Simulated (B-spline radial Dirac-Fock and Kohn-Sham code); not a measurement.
## Satellites and hypersatellites of the K lines of Np⁺

System: Np⁺ in the configuration 1s2 2s2 2p6 3s2 3p6 3d10 4s2 4p6 4d10 4f14 5s2 5p6 5d10 5f4 6s2 6p6 6d2 (an excited configuration).

Model: relaxed Dirac-Fock hole states (ΔSCF) with Breit and QED corrections and a finite nucleus. Program: a radial atomic solver. Each two-hole energy is an average over J within one jj subconfiguration, not an observable level; in light atoms, where LS coupling holds, the j-resolved values are not observed lines, and for a K spectator the Kα1 hypersatellite is nearly forbidden. No correlation.

Lines without a spectator: Kα2 (K-L2) 97063.4 eV, Kα1 (K-L3) 101054.5 eV, Kβ3 (K-M2) 113291.8 eV, Kβ1 (K-M3) 114221.9 eV. Shifts in eV with one spectator hole (a dash: not computed, or left out as unreliable):

| spectator hole | Kα2 | Kα1 | Kβ3 | Kβ1 |
| --- | --- | --- | --- | --- |
| K (1s) | +1429.1 | +1612.8 | +1873.5 | +1917.8 |
| L2 (2p1/2) | +203.1 | +296.3 | – | +507.9 |
| L3 (2p3/2) | +112.6 | +138.9 | +312.0 | – |
| M2 (3p1/2) | – | +51.3 | +86.3 | +103.6 |
| M3 (3p3/2) | +19.23 | – | +59.3 | +62.8 |
| M4 (3d3/2) | +5.46 | +3.13 | – | – |
| M5 (3d5/2) | -0.99 | +4.85 | – | – |
